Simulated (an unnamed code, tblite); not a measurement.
Spin states of trans-[Co(NH3)2(acac)2]+ (C10H20CoN2O4⁺), formally d⁶, each relaxed with r2SCAN-D4/def2-SVP in the unnamed code. Electronic energies in the gas phase.

The xTB rows come from tblite. Correlated methods freeze 21 core orbitals; core or outer-core shells of Co are correlated, in sets that lack core-valence functions. The rows differ in basis, and correlated rows in double-zeta sets carry the largest basis error. Single mean-field runs in def2-TZVP are fitted with def2-universal-jkfit. The name describes the singlet; other states may take another shape.

Singlet geometry (C2h within 0.1 Å):

Cartesian coordinates in Å:
```
Co -0.001 0.000 0.000
N 1.686 -0.229 0.945
H 2.431 -0.568 0.328
H 1.575 -0.906 1.705
H 1.989 0.664 1.343
N -1.687 0.230 -0.946
H -2.434 0.561 -0.328
H -1.987 -0.661 -1.352
H -1.577 0.913 -1.700
O -0.217 1.697 0.789
C -1.009 1.961 1.761
C -1.094 3.414 2.125
C -1.753 1.002 2.473
C -1.620 -0.385 2.279
C -2.333 -1.351 3.178
O -0.901 -0.930 1.369
H -1.769 3.594 2.971
H -0.087 3.788 2.371
H -1.435 3.991 1.250
H -2.398 1.348 3.281
H -2.928 -0.845 3.947
H -1.595 -2.012 3.660
H -2.985 -2.002 2.573
O 0.216 -1.697 -0.790
C 1.009 -1.961 -1.760
C 1.092 -3.414 -2.126
C 1.756 -1.003 -2.470
C 1.620 0.385 -2.278
C 2.336 1.351 -3.176
O 0.899 0.929 -1.370
H 1.790 -3.598 -2.952
H 1.399 -3.997 -1.243
H 0.090 -3.776 -2.405
H 2.404 -1.349 -3.276
H 2.939 0.844 -3.939
H 2.980 2.007 -2.568
H 1.599 2.006 -3.667
```

Triplet geometry (C2h within 0.1 Å):

```xyz
37

Co    0.000    0.000    0.000
N     1.842    0.243   -0.573
H     1.950    0.208   -1.593
H     2.421   -0.492   -0.156
H     2.179    1.149   -0.236
N    -1.843   -0.242    0.574
H    -1.950   -0.208    1.593
H    -2.181   -1.147    0.236
H    -2.421    0.494    0.157
O     0.233    1.484    1.268
C     0.073    1.392    2.533
C    -0.083    2.689    3.270
C     0.074    0.166    3.235
C     0.432   -1.070    2.651
C     0.643   -2.283    3.508
O     0.629   -1.230    1.398
H    -0.192    2.549    4.353
H     0.794    3.324    3.069
H    -0.957    3.232    2.876
H    -0.051    0.199    4.319
H     0.476   -2.081    4.573
H     1.670   -2.653    3.362
H    -0.028   -3.090    3.173
O    -0.232   -1.484   -1.268
C    -0.071   -1.392   -2.533
C     0.084   -2.689   -3.270
C    -0.071   -0.166   -3.235
C    -0.431    1.070   -2.651
C    -0.643    2.282   -3.508
O    -0.630    1.230   -1.398
H     0.217   -2.547   -4.350
H     0.941   -3.246   -2.859
H    -0.807   -3.312   -3.091
H     0.055   -0.199   -4.318
H    -0.472    2.081   -4.573
H     0.022    3.092   -3.171
H    -1.673    2.647   -3.366
```

Quintet geometry (C2h within 0.1 Å):

```xyz
37

Co    0.000    0.000    0.000
N     1.240    1.747   -0.059
H     1.876    1.807    0.740
H     0.679    2.601   -0.057
H     1.818    1.763   -0.902
N    -1.241   -1.750    0.060
H    -1.880   -1.810   -0.737
H    -1.817   -1.768    0.905
H    -0.679   -2.604    0.055
O     0.301   -0.309   -1.912
C    -0.446   -0.084   -2.923
C     0.057   -0.585   -4.244
C    -1.676    0.604   -2.837
C    -2.162    1.176   -1.641
C    -3.429    1.978   -1.638
O    -1.565    1.061   -0.519
H    -0.633   -0.371   -5.068
H     1.035   -0.126   -4.457
H     0.232   -1.671   -4.179
H    -2.250    0.754   -3.752
H    -3.902    2.025   -2.627
H    -3.211    2.999   -1.288
H    -4.134    1.545   -0.911
O    -0.302    0.308    1.912
C     0.446    0.086    2.922
C    -0.058    0.584    4.244
C     1.678   -0.600    2.835
C     2.162   -1.175    1.640
C     3.431   -1.974    1.638
O     1.564   -1.063    0.518
H     0.643    0.390    5.064
H    -0.260    1.664    4.174
H    -1.023    0.101    4.467
H     2.254   -0.746    3.751
H     3.908   -2.014    2.625
H     4.131   -1.545    0.904
H     3.212   -2.998    1.296
```

Run but left out: HF/STO-3G, HF/def2-TZVP (singlet: restricted singlet, unstable in another Hartree–Fock run and untested here); HF/def2-SVP, MP2/def2-SVP (singlet: restricted singlet, unstable towards broken spin symmetry).

Only these spin states were relaxed.

```json
{"level": "GFN1-xTB", "triplet − singlet (kcal/mol)": "44.7", "quintet − singlet (kcal/mol)": "86.5", "lowest of these": "singlet", "remarks": "–"}
{"level": "GFN2-xTB", "triplet − singlet (kcal/mol)": "43.5", "quintet − singlet (kcal/mol)": "73.8", "lowest of these": "singlet", "remarks": "–"}
{"level": "PBE-D4/def2-TZVP", "triplet − singlet (kcal/mol)": "24.7", "quintet − singlet (kcal/mol)": "32.3", "lowest of these": "singlet", "remarks": "restricted SCF unstable in HF (singlet)"}
{"level": "r2SCAN-D4/def2-TZVP", "triplet − singlet (kcal/mol)": "24.3", "quintet − singlet (kcal/mol)": "25.0", "lowest of these": "singlet", "remarks": "restricted SCF unstable in HF (singlet)"}
{"level": "r2SCANh-D4/def2-TZVP", "triplet − singlet (kcal/mol)": "21.9", "quintet − singlet (kcal/mol)": "19.9", "lowest of these": "singlet", "remarks": "restricted SCF unstable in HF (singlet)"}
{"level": "PBE0-D4/def2-TZVP", "triplet − singlet (kcal/mol)": "19.2", "quintet − singlet (kcal/mol)": "18.6", "lowest of these": "singlet", "remarks": "restricted SCF unstable in HF (singlet)"}
{"level": "ωB97M-V/def2-TZVP", "triplet − singlet (kcal/mol)": "24.0", "quintet − singlet (kcal/mol)": "27.4", "lowest of these": "singlet", "remarks": "restricted SCF unstable in HF (singlet)"}
{"level": "RPA@PBE/def2-SVP", "triplet − singlet (kcal/mol)": "22.4", "quintet − singlet (kcal/mol)": "19.1", "lowest of these": "singlet", "remarks": "restricted SCF unstable in HF (singlet)"}
```

```json
{"state": "singlet", "donor atoms": "6", "mean metal–ligand distance (Å)": "1.905", "range (Å)": "1.88–1.95", "Mulliken spin on the metal (PBE0)": "0"}
{"state": "triplet", "donor atoms": "6", "mean metal–ligand distance (Å)": "1.959", "range (Å)": "1.94–1.97", "Mulliken spin on the metal (PBE0)": "1.78"}
{"state": "quintet", "donor atoms": "6", "mean metal–ligand distance (Å)": "2.022", "range (Å)": "1.96–2.15", "Mulliken spin on the metal (PBE0)": "3.13"}
```

⟨S²⟩ at PBE0-D4/def2-SVP: singlet 0.00 (pure 0.00).

The xTB methods have no term that favours high spin, so they put low spin too low.

Timing: runs behind this (inputs of 37 atoms), wall time on AMD EPYC 7R13, plus one NVIDIA H100 GPU. For example: PBE-D4/def2-TZVP single point in the unnamed code (3 runs), 4.9 to 7 s each on one NVIDIA H100 GPU, with 2 threads; PBE0-D4/def2-TZVP single point in the unnamed code (3 runs), 5.5 to 12 s each on one NVIDIA H100 GPU, with 2 threads; r2SCANh-D4/def2-TZVP single point in the unnamed code (3 runs), 5.5 to 12 s each on one NVIDIA H100 GPU, with 2 threads; wB97M-V/def2-TZVP single point in the unnamed code (3 runs), 13 to 18 s each on one NVIDIA H100 GPU, with 2 threads; r2SCAN-D4/def2-SVP relaxation in the unnamed code (3 runs), 38 to 48 s each on one NVIDIA H100 GPU, with 2 threads. The times give a sense of scale, and aren't a controlled comparison. The hosts and some GPUs were shared, so the times are rough. The unnamed code was a development build.
